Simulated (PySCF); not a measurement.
# How methods differ on the ionisation energy of Sg⁹⁰⁺

Sg⁹⁰⁺ [Ne] 3s2 3p4 (3P) → Sg⁹¹⁺ [Ne] 3s2 3p3 (4S), as a difference of total energies. Calculation: PySCF 2.14, in an uncontracted even-tempered set (16 s from 36 bohr⁻², ratio 2.5; 10 p from 46 bohr⁻², ratio 2.5; 4 d from 180 bohr⁻², ratio 2.7; 4 f from 270 bohr⁻², ratio 2.7); the non-relativistic Hamiltonian (point nucleus). Correlated levels: outer shells: 1s2 frozen; virtual orbitals above 40 to 60 times the deepest correlated orbital energy dropped. The calculations carry no spin-orbit coupling.

```json
{"method": "UHF", "ionisation energy (eV)": "13459.2"}
{"method": "MP2 (outer shells)", "ionisation energy (eV)": "13460.2"}
{"method": "SCS-MP2 (outer shells)", "ionisation energy (eV)": "13460.1"}
{"method": "CCSD (outer shells)", "ionisation energy (eV)": "13460.1"}
{"method": "CCSD(T) (outer shells)", "ionisation energy (eV)": "13460.1"}
```

Spin-orbit coupling is strong in these open shells (close to jj coupling). The scalar numbers leave it out and a first-order estimate fails, so it can dominate the gap to the real levels.

The ground level that NIST lists for one species does not belong to the high-spin term computed here, so part of any gap is the choice of state.

All relativistic terms are absent from these numbers, so their closeness to the reference says little about the methods.

For comparison: 14000 ± 300 eV (theoretical estimate listed by NIST; NIST Atomic Spectra Database, ionization energies).
